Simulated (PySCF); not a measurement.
# Unknown compound

Molecular formula: C$_{5}$H$_{10}$OSi. Simulated spectra:

1H NMR (500 MHz, computed): δ 6.63 (m, 1H), 6.12 (br s, 1H), 5.58 (br s, 1H), 5.13 (s, 2H), 4.93 (m, 1H), 4.54 (m, 1H), 2.17 (s, 3H).

13C{1H} NMR (computed): δ 152.6, 151.6, 134.2, 101.0, 26.5.

[PySCF 2.14: NMR shieldings at PBE0/pcSseg-1/GIAO; structure optimised with GFN2-xTB; one computed conformer; in vacuum; no relativistic terms; fast rotation and ring inversion assumed for equivalent nuclei]

Scale: TMS for 1H (σ = 31.72 ppm) and 13C (σ = 186.93 ppm) (reference shieldings calculated alike).

**Question.** Choose the structure that fits.
A. C=C[C@H]1C[Si@@H](O)C1
B. C=CO[SiH2]C(=C)C
C. CC1=CC[Si@]1(C)O
D. [SiH3]OC[C@]12C[C@H]1C2

**Answer.** B. 

1. Rings plus π bonds: 2 (no ring in the answer).
2. 5 carbon signals for 5 carbons: no two carbons are equivalent.
3. Carbon types of the structure: 1 × C, 1 × CH, 2 × CH2, 1 × CH3, leaving 2 H on heteroatoms.
4. δC 152.6: alkene carbon bearing oxygen; an sp2 carbon further deshielded by the attached heteroatom.
5. δC 151.6: fully substituted alkene carbon; as expected for a trigonal carbon in a double bond.
6. δC 134.2: terminal =CH2 carbon; as expected for a trigonal carbon in a double bond.
7. δC 101.0: β carbon of an enol-ether or enamine type C=C; the O or N lone pair pushes π density onto this β carbon and shields it.
8. δH 6.63: hydrogen on an alkene carbon bearing oxygen; attached to an sp2 carbon and in the plane of the double bond.

The others: CC1=CC[Si@]1(C)O would give 5 signals for carbon-bound and other non-exchanging H, not 7; C=C[C@H]1C[Si@@H](O)C1 would give 4 carbon signals, not 5; [SiH3]OC[C@]12C[C@H]1C2 would give 4 carbon signals, not 5.

Shifts are as computed. Against solution values, carbons near 30 ppm lie about +3 ppm off and those near 130 ppm about +5 ppm. Of 1309 compounds with measured shifts, 239 miss one by over three times the rms of a fit or turn the order of signals round; such compounds aren't used in these exercises. No couplings were computed; multiplicities are counted from neighbouring protons, with m where these are inequivalent, close in shift, in a saturated or five-membered ring or joined by F or P, and br s for small geminal =CH2 splittings.

Run times: 4 timed runs behind this (PBE0/pcSseg-1 NMR shielding; inputs of 17 atoms) took 24 to 45 s of wall time each, on one thread of Arm Neoverse V1 (where recorded). Some hosts were shared, so the times are rough.
